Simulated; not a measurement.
Coulomb parameter of the 5f shell of the mendelevium ion Md3+ in the model configuration [Rn] 5f10 7p2, as a second difference U = [E(n + 0.25) + E(n - 0.25) - 2 E(n)] / (0.25)^2 with all orbitals relaxed. "Bare": the charge of the atom changes with n. "Screened": the 7p shell takes up the change at fixed total charge, which measures U(5f,5f) + U(7p,7p) - 2 U(5f,7p). Method: scalar-relativistic Kohn-Sham, PBEsol, spin-unpolarised, spherical densities, finite nucleus; Fermi nuclear charge, rms radius 5.89 fm (estimated from 0.836 A^(1/3) + 0.57 fm); computed with a radial shooting solver on a logarithmic mesh with Libxc functionals.

[
 {"case": "start", "configuration": "[Rn] 5f10 7p2", "E - E(n) (eV)": "0.000"},
 {"case": "bare +0.25", "configuration": "[Rn] 5f10.25 7p2", "E - E(n) (eV)": "-12.860"},
 {"case": "bare -0.25", "configuration": "[Rn] 5f9.75 7p2", "E - E(n) (eV)": "13.937"},
 {"case": "screened +0.25", "configuration": "[Rn] 5f10.25 7p1.75", "E - E(n) (eV)": "-7.702"},
 {"case": "screened -0.25", "configuration": "[Rn] 5f9.75 7p2.25", "E - E(n) (eV)": "8.148"}
]

U(bare) = 17.237 eV, U(screened by 7p) = 7.137 eV, against the Slater integral F0(5f,5f) = 25.352 eV with frozen orbitals.

Cost: 5 timed runs behind this needed 0.19 to 0.2 s of wall time each (median 0.2 s), on one thread (processor not recorded).
